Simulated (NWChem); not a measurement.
System: GaH2SCl2F; SMILES of its parts S.[F][Ga]([Cl])[Cl]

Parts of the log:

```
             Northwest Computational Chemistry Package (NWChem) 7.3.0
             --------------------------------------------------------

 C1  symmetry detected

                             Geometry "geometry" -> ""
                             -------------------------

 Output coordinates in angstroms (scale by  1.889725989 to convert to a.u.)

  No.       Tag          Charge          X              Y              Z
 ---- ---------------- ---------- -------------- -------------- --------------
    1 Ga                  31.0000     0.16511850     0.18810891     0.26215338
    2 F                    9.0000    -0.33445390    -0.15015154     1.93813795
    3 Cl                  17.0000    -0.26349506     2.15332490    -0.50717534
    4 Cl                  17.0000     1.89873076    -0.91973678    -0.41903074
    5 S                   16.0000    -1.69949425    -1.34372663    -0.61401337
    6 H                    1.0000    -0.79703737    -2.36354647    -0.71338763
    7 H                    1.0000    -1.91865005    -1.58783778     0.71310874

 Effective nuclear repulsion energy (a.u.)     671.1930389116

                                 NWChem DFT Module
                                 -----------------

 Summary of "ao basis" -> "ao basis" (spherical)
 ------------------------------------------------------------------------------
       Tag                 Description            Shells   Functions and Types
 ---------------- ------------------------------  ------  ---------------------
 Ga                          6-31g*                 12       32   5s4p3d
 F                           6-31g*                  6       14   3s2p1d
 Cl                          6-31g*                  8       18   4s3p1d
 S                           6-31g*                  8       18   4s3p1d
 H                           6-31g*                  2        2   2s

            General Information
            -------------------
          SCF calculation type: DFT
          Wavefunction type:  closed shell.
          No. of atoms     :     7
          No. of electrons :    92
           Alpha electrons :    46
            Beta electrons :    46
          Charge           :     0
          Spin multiplicity:     1
          Use of symmetry is: off; symmetry adaption is: off
          Maximum number of iterations: 150
          AO basis - number of functions:   104
                     number of shells:    46
          Convergence on energy requested:  1.00D-06
          Convergence on density requested:  1.00D-05
          Convergence on gradient requested:  5.00D-04

              XC Information
              --------------
                     Hartree-Fock (Exact) Exchange  1.000
                   CAM-Becke88 Exchange Functional  1.000
                      VWN V Correlation Functional  0.190 local
              Lee-Yang-Parr Correlation Functional  0.810

           Range-Separation Parameters
           ---------------------------
           Alpha           :  0.19
           Beta            :  0.46
           Gamma           :  0.33
           Short-Range HF  :     F

             Grid Information
             ----------------
          Grid used for XC integration:  medium
          Radial quadrature: Mura-Knowles
          Angular quadrature: Lebedev.
          Tag              B.-S. Rad. Rad. Pts. Rad. Cut. Ang. Pts.
          ---              ---------- --------- --------- ---------
          Ga                  1.30      112           9.0       590
          F                   0.50       49           9.0       434
          Cl                  1.00       88          11.0       590
          S                   1.00       88          10.0       590
          H                   0.35       45          11.0       434
          Grid pruning is: on
          Number of quadrature shells:   515
          Spatial weights used:  Erf1

      Superposition of Atomic Density Guess
      -------------------------------------

 Sum of atomic energies:       -3339.67104180

      Non-variational initial energy
      ------------------------------

 Total energy =   -3340.350710
 1-e energy   =   -5983.809194
 2-e energy   =    1972.265445
 HOMO         =      -0.359091
 LUMO         =      -0.026513

     ---------------------------------------------
      Total Density - Mulliken Population Analysis
     ---------------------------------------------

    Atom       Charge   Shell Charges
 -----------   ------   -------------------------------------------------------
    1 Ga  31    29.79   2.00  2.00  6.00  2.00  5.99  0.79  0.77  0.02  0.05  6.86  2.96  0.35
    2 F    9     9.74   2.00  0.96  3.51  1.02  2.25  0.01
    3 Cl  17    17.41   2.00  2.00  5.98  1.39  3.72  0.54  1.77  0.01
    4 Cl  17    17.43   2.00  2.00  5.98  1.39  3.73  0.54  1.78  0.01
    5 S   16    16.20   2.00  2.00  5.98  1.30  2.95  0.55  1.39  0.04
    6 H    1     0.71   0.39  0.33
    7 H    1     0.71   0.39  0.33

   convergence    iter        energy       DeltaE   RMS-Dens  Diis-err
 ---------------- ----- ----------------- --------- --------- ---------
 d= 0,ls=0.0,diis     1  -3344.3133246564 -4.02D+03  1.61D-02  9.63D-01
 d= 0,ls=0.0,diis     2  -3344.3172499804 -3.93D-03  7.07D-03  1.36D+00
 d= 0,ls=0.0,diis     3  -3344.4334528477 -1.16D-01  1.42D-03  4.13D-02
 d= 0,ls=0.0,diis     4  -3344.4364555033 -3.00D-03  5.79D-04  4.01D-03
 d= 0,ls=0.0,diis     5  -3344.4369085465 -4.53D-04  9.04D-05  5.69D-05
  Resetting Diis
 d= 0,ls=0.0,diis     6  -3344.4369190456 -1.05D-05  3.43D-05  6.37D-06
 d= 0,ls=0.0,diis     7  -3344.4369198679 -8.22D-07  1.25D-05  2.05D-06
 d= 0,ls=0.0,diis     8  -3344.4369198559  1.20D-08  6.39D-06  2.83D-06

         Total DFT energy =    -3344.436919855925
      One electron energy =    -5983.848967644518
           Coulomb energy =     2136.890357583252
    Exchange-Corr. energy =     -168.671348706307
 Nuclear repulsion energy =      671.193038911649

[...]
```

Level: CAM-B3LYP/6-31G* (spherical d). Geometry: optimised at PBE-D3(BJ)/def2-SVP.

Problem. Which NWChem input produces such a log?

Solution. Several could match; the one computed here: the input that was run:
```
start job
memory heap 200 mb stack 900 mb global 1100 mb
geometry units angstroms noautoz
  Ga    -0.102755     0.214554     0.268988
  F     -0.292142    -0.276122     1.970836
  Cl    -1.779061     1.200835    -0.655619
  Cl     1.928206     0.673277    -0.332274
  S     -0.227028    -2.242634    -0.464328
  H      1.137327    -2.291362    -0.486625
  H     -0.272935    -2.486773     0.879979
end
basis spherical
  Ga library 6-31g*
  F library 6-31g*
  Cl library 6-31g*
  S library 6-31g*
  H library 6-31g*
end
dft
  xc xcamb88 1.00 lyp 0.81 vwn_5 0.19 hfexch 1.00
  cam 0.33 cam_alpha 0.19 cam_beta 0.46
  iterations 150
  mulliken
end
task dft energy
```
